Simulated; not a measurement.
Reaction (redistribution): `FC[SiH2][SnH3]` + `[SiH3]OCCS` → `FC[SiH2]O[SiH3]` + `SC[CH2][SnH3]`

Calculated with an electronic-structure code (gas phase, PBE0-D4/def2-TZVP geometries, no zero-point term in ΔE). CCSD(T)/CBS is the MP2 limit (def2-TZVPP, def2-QZVPP) plus CCSD(T) − MP2 in def2-TZVPP, frozen cores. DFT in def2-TZVPP. B3LYP here is the variant with VWN-RPA as its local correlation; programs differ in this. def2 core potentials past Kr. For Sn outer-core shells are correlated without core-valence functions, which leaves a few kJ/mol of doubt a bond. One conformer a species, not always the lowest.

| species | B3LYP energy (Eh) |
| --- | --- |
| `FC[SiH2][SnH3]` | -646.09309 |
| `[SiH3]OCCS` | -844.08861 |
| `FC[SiH2]O[SiH3]` | -796.60400 |
| `SC[CH2][SnH3]` | -693.62775 |

Q: Work out ΔE.

A: ΔE = (-796.60400) + (-693.62775) − (-646.09309) − (-844.08861) = -0.05005 Eh = -31.4 kcal/mol. CCSD(T)/CBS gives -34.3 kcal/mol.

Largest T1 diagnostic among the species: 0.013.

The D4 term adds −0.8 kcal/mol with B3LYP and −0.4 kcal/mol with PBE0; it sums over pairs of atoms, weighted by their polarisabilities, and B3LYP, whose exchange is more repulsive, gets the larger term. From PBE to PBE0 (25 % exact exchange), in def2-TZVPP and without D4, ΔE moves by −1.8 kcal/mol.

Wall times of runs on species here (11 to 13 atoms): PBE0-D4/def2-TZVPP single point (4 runs), 2.5 to 4.9 s each; MP2/def2-QZVPP single point (4 runs), 16 to 41 s each; PBE0-D4/def2-TZVP vibrational analysis, 4.7 min; CCSD(T)/def2-TZVPP single point (4 runs), 2.7 to 5.9 min each. They ran on 4 threads of Arm Neoverse V1 or Arm Neoverse V2 (where recorded). Some hosts were shared, and the program was a development build.
